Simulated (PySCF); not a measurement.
Geometries of 2 isomers of C2H5GeN, from PySCF 2.14.0, PBE0-D3(BJ)/def2-SVP geometry optimisation, gas phase. One conformer each, no zero-point energy, no frequencies.

Question: Which is lower in electronic energy at this level?
A.
```xyz
9
angstrom
C      2.453   -0.069   -0.111
C      1.279    0.246   -0.049
Ge    -0.584    0.688    0.048
N     -1.679   -0.781    0.038
H      3.492   -0.343   -0.166
H     -0.823    1.439    1.364
H     -0.931    1.540   -1.180
H     -1.608   -1.338   -0.811
H     -1.540   -1.399    0.833
```
B.
```xyz
9
angstrom
C     -1.250   -0.385   -0.003
Ge     0.360    0.689   -0.158
C      1.869   -0.445    0.257
N      2.759   -1.143    0.515
H     -1.342   -0.781    1.018
H     -1.211   -1.227   -0.707
H     -2.132    0.230   -0.228
H      0.407    1.840    0.856
H      0.598    1.204   -1.583
```

Answer: B. That is `[CH3][GeH2][C]#N`, 32.1 kcal/mol below the other.

| SMILES | atoms numbered as above | E (Eh) | relative (kcal/mol) | relative (kJ/mol) | dipole (D) |
| --- | --- | --- | --- | --- | --- |
| [CH3][GeH2][C]#N | [CH3:1][GeH2:2][C:3]#[N:4] | -2210.18030 | 0.0 | 0.0 | 4.13 |
| C#[C][GeH2][NH2] | [CH:1]#[C:2][GeH2:3][NH2:4] | -2210.12911 | 32.1 | 134.4 | 1.25 |

As drawn, the lower has a C≡N group, which the higher lacks; the higher has a C≡C bond and an N–H bond, which the lower lacks.

Of two timed runs behind this (PBE0-D3(BJ)/def2-SVP geometry optimisation; inputs of 9 atoms), the shorter needed 23 s of wall time and the longer 52 s, on one thread of Arm Neoverse N1 or Arm Neoverse V1. The hosts were shared with other jobs, which can slow a run.
